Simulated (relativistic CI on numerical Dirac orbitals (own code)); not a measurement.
Radial Dirac CI calculation of Ta.

Command:

```sh
python run_levels.py task.json out
```

Input:

```
atom Ta  Z=73  charge=0  electrons=73
nucleus A=181  rms_radius_fm=5.3507
hamiltonian dirac-coulomb  breit=off  qed=on  c_scale=2
orbitals kli  potential=per-configuration
slater_scale 1
correlation none
mixing on
grid step=0.006 r_max=259.4
scf mixing=0.4 start=green max_iterations=150 tolerance=2e-08 node_fill=0.05
configurations
  [Xe] 4f14 5d3 6s2
  [Xe] 4f14 5d4 6s
end
```

Output:

```
SCF 1: [Xe] 4f14 5d3 6s2
 iter      energy (Ha)   residual   last orbital (Ha)
    1    -14972.526654   2.11e+00     -0.33041
    2    -14981.380469   3.28e-01     -0.21295
    3    -14981.600689   1.87e-01     -0.26205
    4    -14981.687115   2.00e-02     -0.32426
    5    -14981.679376   1.90e-02     -0.33963
    6    -14981.684544   4.16e-03     -0.33570
    7    -14981.682828   1.23e-02     -0.33926
    8    -14981.685193   1.06e-03     -0.33588
    9    -14981.685294   5.91e-04     -0.33577
   10    -14981.685385   3.79e-05     -0.33562
   11    -14981.685378   3.69e-06     -0.33561
   12    -14981.685379   1.42e-06     -0.33561
   13    -14981.685379   3.30e-07     -0.33561
   14    -14981.685379   8.39e-08     -0.33561
   15    -14981.685379   3.40e-08     -0.33561
   16    -14981.685379   4.28e-09     -0.33561
SCF 2: [Xe] 4f14 5d4 6s
 iter      energy (Ha)   residual   last orbital (Ha)
    1    -14971.581773   2.23e+00     -0.33041
    2    -14981.342973   3.21e-01     -0.19891
    3    -14981.587929   1.91e-01     -0.23988
    4    -14981.664870   5.21e-02     -0.26716
    5    -14981.671836   1.09e-02     -0.28016
    6    -14981.671935   1.12e-02     -0.28004
    7    -14981.670684   2.19e-03     -0.28030
    8    -14981.670703   2.32e-03     -0.28029
    9    -14981.670409   1.52e-04     -0.28064
   10    -14981.670434   1.21e-05     -0.28062
   11    -14981.670433   6.62e-07     -0.28062
   12    -14981.670433   3.09e-07     -0.28062
   13    -14981.670433   4.04e-08     -0.28062
   14    -14981.670433   7.62e-09     -0.28062
orbital energies (Ha): 4f5/2 -1.3351  4f7/2 -1.3159  5s -2.4604  5p1/2 -1.5817  5p3/2 -1.5158  5d3/2 -0.3238  5d5/2 -0.3183  6s -0.3356
configuration averages (Ha): Dirac-Coulomb, Breit, QED
  5d3 6s2                     -14981.685379    0.000000    6.681139
  5d4 6s                      -14981.670433    0.000000    6.680815
levels: no., configuration, term, J, E (cm-1), weight
   1 5d4 6s                 6D   1/2              0.0  1.00
   2 5d4 6s                 6D   3/2            127.6  1.00
   3 5d4 6s                 6D   5/2            334.4  1.00
   4 5d4 6s                 6D   7/2            613.1  1.00
   5 5d4 6s                 6D   9/2            956.8  1.00
   6 5d3 6s2                4F   3/2           6634.7  0.84
   7 5d3 6s2                4F   5/2           6991.5  0.84
   8 5d3 6s2                4F   7/2           7459.3  0.83
   9 5d3 6s2                4F   9/2           8011.0  0.81
  10 5d4 6s                 4P   1/2           9391.4  0.56
  11 5d4 6s                 4P   3/2           9731.9  0.54
  12 5d4 6s                 4P   5/2          10372.1  0.53
  13 5d4 6s                 4H   7/2          14669.9  0.96
  14 5d4 6s                 4H   9/2          14796.4  0.97
lowest total energy -14975.100098 Ha
end: converged
```

Against the reference input this run has: grid step 0.006, speed of light × 2, Breit term off. The reference run ends at -15589.108580 Ha with Breit and QED terms. With a changed speed of light or nuclear radius the levels are not those of the real ion, and the QED model is not rescaled.

With so few configurations and no correlation, terms lie too far apart (by 10 to 50 % or more near neutrality), their order can be wrong, and levels of other configurations are missing. Terms and fine structure of an open d or f shell near neutrality can be off by tens of per cent either way.

Run time about 0.57 s of CPU on one thread of Neoverse-V1 (shared host).
